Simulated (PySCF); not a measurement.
C6H13BF2O.
Bonds: C1–C2, C2–C3, C2–O4, O4–C5, C5–C6, C5–C7, C5–B8, B8–F9, B8–F10. Hydrogens: H11, H12, H13 on C1; H14 on C2; H15, H16, H17 on C3; H18, H19, H20 on C6; H21, H22, H23 on C7.

Method: PBE0-D3(BJ)/def2-SVP geometry optimisation, gas phase in PySCF; density fitting, grid level 1; the optimiser is geomeTRIC in internal coordinates, started from a GFN2-xTB structure.

Step 0: E = -14568.2739 eV
```
atom  x, y, z in Å  |  force x, y, z in eV/Å
C1     -2.0868   -1.6148   -0.0313    0.547   0.626  -0.253
C2     -1.2547   -0.3551   -0.2572   -0.305  -0.148   0.511
C3     -2.0488    0.9003    0.1122    0.595  -0.609  -0.220
O4     -0.0996   -0.4788    0.5569    0.021   0.294  -0.201
C5      1.1056    0.1739    0.1292    0.178  -0.270   0.127
C6      1.8288   -0.7241   -0.8971   -0.588   0.635   0.442
C7      1.9588    0.2753    1.4027   -0.598   0.194  -0.752
B8      0.8563    1.6370   -0.5057    0.182  -0.225   0.049
F9      1.0414    2.7581    0.1595    0.035   0.095   0.477
F10     0.5445    1.8281   -1.7731   -0.141  -0.362  -0.283
H11    -1.5117   -2.4938   -0.3088    0.211  -0.385  -0.109
H12    -2.3493   -1.6924    1.0200   -0.139  -0.049   0.462
H13    -2.9941   -1.5785   -0.6274   -0.423  -0.033  -0.227
H14    -0.9658   -0.2989   -1.3166    0.073  -0.007  -0.232
H15    -1.4386    1.7932   -0.0207    0.086   0.439  -0.025
H16    -2.3537    0.8474    1.1545   -0.121   0.008   0.421
H17    -2.9300    0.9891   -0.5174   -0.364   0.137  -0.261
H18     1.2316   -0.8362   -1.7986   -0.186  -0.082  -0.415
H19     1.9928   -1.7059   -0.4602    0.088  -0.395   0.196
H20     2.7855   -0.2876   -1.1708    0.461   0.132  -0.202
H21     2.9386    0.6830    1.1718    0.469   0.173  -0.023
H22     1.4680    0.9187    2.1271   -0.155   0.261   0.350
H23     2.0689   -0.7150    1.8351    0.072  -0.428   0.169
```

Step 1: E = -14568.3097 eV
```
atom  x, y, z in Å  |  force x, y, z in eV/Å
C1     -2.0424   -1.6112   -0.0167   -0.184   0.048   0.004
C2     -1.2238   -0.3573   -0.2367    0.156  -0.088  -0.125
C3     -2.0239    0.8967    0.0743    0.047   0.216  -0.024
O4     -0.0754   -0.4331    0.5923   -0.103   0.050   0.028
C5      1.1340    0.1842    0.1284    0.089   0.006  -0.040
C6      1.7959   -0.7136   -0.9149   -0.023  -0.160  -0.004
C7      2.0043    0.2907    1.3716   -0.096  -0.072   0.178
B8      0.7967    1.6286   -0.4596   -0.126  -0.076   0.060
F9      0.8514    2.7201    0.2866    0.094   0.018  -0.129
F10     0.4009    1.7855   -1.7143    0.180   0.093   0.011
H11    -1.4719   -2.5221   -0.2453    0.067   0.045  -0.020
H12    -2.3774   -1.6652    1.0317    0.038  -0.025  -0.023
H13    -2.9363   -1.5820   -0.6614    0.033  -0.075   0.064
H14    -0.9058   -0.3304   -1.2985   -0.057   0.017   0.060
H15    -1.3959    1.8021    0.0207   -0.143  -0.054   0.044
H16    -2.4374    0.8509    1.0936    0.007  -0.032  -0.017
H17    -2.8466    1.0459   -0.6424   -0.004  -0.068   0.041
H18     1.2375   -0.7431   -1.8629   -0.015  -0.004   0.032
H19     1.8383   -1.7380   -0.5073    0.049   0.050  -0.051
H20     2.8242   -0.3913   -1.1442   -0.053   0.057  -0.003
H21     3.0402    0.5813    1.1421   -0.039   0.039  -0.069
H22     1.5843    1.0190    2.0808    0.021  -0.044   0.004
H23     2.0172   -0.6949    1.8659    0.060   0.058  -0.022
```

Q: Estimate the geometry and energy of step 2. (The exact step hangs on the optimiser's Hessian estimate; all steps are aligned on step 1, rigid shifts and turns removed.)

A: E = -14568.3270 eV, largest force 0.254 eV/Å
```
atom  x, y, z in Å  |  force x, y, z in eV/Å
C1     -2.0082   -1.6116   -0.0408   -0.108  -0.031  -0.059
C2     -1.2588   -0.3107   -0.2411    0.151  -0.044  -0.024
C3     -2.1238    0.8862    0.1326    0.084   0.069  -0.007
O4     -0.0955   -0.3784    0.5690   -0.090   0.191   0.095
C5      1.1412    0.1976    0.1157   -0.213  -0.128   0.054
C6      1.7889   -0.7429   -0.9004   -0.011  -0.028  -0.001
C7      1.9856    0.2946    1.3791   -0.020  -0.018   0.036
B8      0.9030    1.6450   -0.5143    0.124   0.023  -0.079
F9      1.0266    2.7616    0.1836   -0.054  -0.131  -0.004
F10     0.6121    1.7970   -1.7970   -0.031   0.002   0.049
H11    -1.3822   -2.4719   -0.3158    0.019   0.007  -0.003
H12    -2.3043   -1.7215    1.0140    0.043  -0.002   0.002
H13    -2.9205   -1.6276   -0.6563   -0.006  -0.031   0.012
H14    -0.9697   -0.2394   -1.3068    0.015   0.070  -0.007
H15    -1.5708    1.8362    0.1073    0.120   0.040  -0.033
H16    -2.5103    0.7686    1.1562   -0.010  -0.014   0.001
H17    -2.9722    0.9988   -0.5589   -0.033  -0.068   0.022
H18     1.2437   -0.7666   -1.8555   -0.029   0.000   0.018
H19     1.7986   -1.7623   -0.4834    0.034   0.023   0.013
H20     2.8273   -0.4482   -1.1169   -0.008   0.036  -0.039
H21     3.0306    0.5519    1.1527    0.000   0.047  -0.013
H22     1.5801    1.0466    2.0704   -0.011  -0.011  -0.001
H23     1.9665   -0.6802    1.8907    0.036   0.000  -0.032
```

The energy changes by -0.0174 eV. The first-order estimate −F·Δx gives -0.0851 eV and the mean of the old and new forces, exact on a quadratic surface, -0.0292 eV. The step makes an angle of 75° with the force vector and moves no atom by more than 0.227 Å.

The cost below is that of the whole optimisation. Hardware: Arm Neoverse V1, one thread, no GPU, shared host. Cost: 5.2 min wall, 0.90 GiB resident at most.
